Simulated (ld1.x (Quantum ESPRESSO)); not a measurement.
**Before and after: TM potential for plutonium (Pu)**

Pu (Z = 94), norm-conserving Troullier–Martins (Kleinman–Bylander form), made with ld1.x (Quantum ESPRESSO) 7.5 (Wu–Cohen, scalar-relativistic). Core [Xe] 4f14 5d10, reference 5f6 6s2 6p6 6d0 7s0 7p0 (charge +2). Waves: 6s (bound): rc 1.70 bohr; 6p (bound): rc 1.75 bohr; 6d (bound, empty): rc 2.75 bohr; 5f (bound): rc 1.75 bohr. Local part: all-electron potential smoothed inside 2.05 bohr (lloc = -1). Core correction: a·sin(br)/r model core, default radius (core density twice the valence density).

Change: local potential the p channel.

Cutoffs: the cutoffs (Ry, on a coarse ladder) from which the occupation-weighted sum of valence levels, in a spherical-Bessel basis at the reference potential, stays within 10 and 1 mRy of its value at 400 Ry; they do not see the model core or the augmentation charge, which bear on the density cutoff. Errors are all-electron minus pseudo energies relative to the spin-unpolarised reference configuration.

Problem. How do hardness, ghosts and transferability respond?

Solution. The potential gets neither clearly harder nor softer (100 Ry and 110 Ry → 100 Ry and 110 Ry); the number of tests that count goes from 7 to 6; of the 6 tests that both files solve, the error grows in 4 and shrinks in 1 by more than 15 % and 0.3 meV (median size 34.3 → 108.4 meV); the range in which the s phases agree narrows (upper end 3.6 → -1.2); neither file shows a bound ghost at the reference potential, the only one tested.

```csv
quantity,base,changed
"cutoff, loose",100 Ry,100 Ry
"cutoff, tight",110 Ry,110 Ry
bound ghosts,none,none
"tests counted (converged, no solver errors)",7 of 7,6 of 7
"error for 5f6 6s2 6p6 6d0 7s2 7p0, meV [ΔE -17.93 eV]",-40,+187
"error for 5f6 6s2 6p6 6d0 7s1 7p0, meV [ΔE -11.60 eV]",-28,+126
"error for 5f5 6s2 6p6 6d0 7s0 7p0, meV [ΔE 21.68 eV]",+8.6,+5.8
"error for 5f7 6s2 6p6 6d0 7s0 7p0, meV [ΔE -9.62 eV]",-44,-45
"error for 5f5 6s2 6p6 6d0 7s2 7p0, meV [ΔE -10.76 eV]",-54,+364
"error for 5f6 6s2 6p6 6d1 7s1 7p0, meV [ΔE -15.36 eV]",-18,+91
s: phases at 3.01 bohr within 0.05 rad from the reference energy up to (Ry; the scan ends near 5),3.6,-1.2
p: phases at 3.01 bohr within 0.05 rad from the reference energy up to (Ry; the scan ends near 5),-0.0,0.0
d: phases at 3.01 bohr within 0.05 rad from the reference energy up to (Ry; the scan ends near 5),1.4,1.7
f: phases at 3.01 bohr within 0.05 rad from the reference energy up to (Ry; the scan ends near 5),0.5,0.5
```

Changed file: Tests not counted: 5f6 6s2 6p6 6d0 7s1 7p1 (solver errors, printed error -9.9 eV).

The phases are scanned on a grid, which can step over a narrow ghost, so a range of agreement may be shorter than given.

Of two timed runs behind this, the shorter took 3.3 s of wall time and the longer 3.4 s, on one thread (processor not recorded).
